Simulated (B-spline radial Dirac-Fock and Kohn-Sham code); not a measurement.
**Radiative decay of the 3d3/2 hole in Ra⁵⁺**

System: radium as Ra⁵⁺, [Xe] 4f14 5d10 6s2 6p3.

Calculated with an atomic code on a B-spline grid, using a relativistic independent-particle model: LDA orbitals of the hole state, radiative multipoles to third order, Auger rates from the Coulomb interaction with a continuum orbital, Dirac-Fock energies.

```
 line  multipole  energy (eV)  width (meV)  share (%)
  Mζ2         E1       2186.6         5.24       3.96
M4-N3         E1       2365.8        0.496      0.374
   Mβ         E1       2963.7          125       94.6
M4-O2         E1            –         1.15      0.866
M4-O3         E1       3091.8        0.109     0.0821
M4-P2         E1       3240.8        0.114     0.0857
```

The listed lines hold 100.0 % of the radiative rate. A dash stands for an energy that rests on an unreliable hole state. The radiative width is 0.132 eV in the length form and 0.133 eV in the velocity form; the two differ because the transition energies are not eigenvalue differences of the potential that gave the orbitals.
